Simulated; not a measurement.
All-electron atom: Cd II in [Kr] 4d9 5s2 (not the ground configuration).

Calculated with a radial shooting solver on a logarithmic mesh with Libxc functionals: Dirac Kohn-Sham, exchange-only PBE, spin-unpolarised, spherical densities, point nucleus; open shells fill j = l - 1/2 first.

Energy parts (eV):
part                   energy
total             -152190.582
kinetic            159662.956
electron-nucleus  -368748.491
Hartree             61021.652
exchange            -4126.700

Orbitals (lengths in bohr, moments of r in powers of bohr):
orbital  occ.  eigenvalue (eV)      <r>      <r^4>
1s1/2       2        -26523.95  0.03040  4.064e-06
2s1/2       2        -3948.025   0.1313  0.0007160
2p1/2       2        -3676.334   0.1112  0.0004647
2p3/2       4        -3483.844   0.1164  0.0005391
3s1/2       2        -746.2949   0.3581    0.03303
3p1/2       2        -637.4624   0.3495    0.03248
3p3/2       4        -603.0864   0.3605    0.03654
3d3/2       4        -410.5301   0.3327    0.03243
3d5/2       6        -403.5427   0.3362    0.03366
4s1/2       2        -118.4555   0.8760      1.133
4p1/2       2         -83.4233   0.9337      1.560
4p3/2       4         -77.5139   0.9639      1.777
4d3/2       4         -23.8081    1.224      6.270
4d5/2       5         -23.0619    1.241      6.658
5s1/2       2         -13.7982    2.579      91.31
5p1/2       0          -8.0388    3.280      253.3
5p3/2       0          -7.6736    3.398      289.2

The highest occupied level is 5s1/2 at -13.798 eV. The density falls to 0.001 e/bohr^3 at r = 4.09 bohr.

Time and hardware: the calculation behind this needed 0.13 s on one thread (processor not recorded).
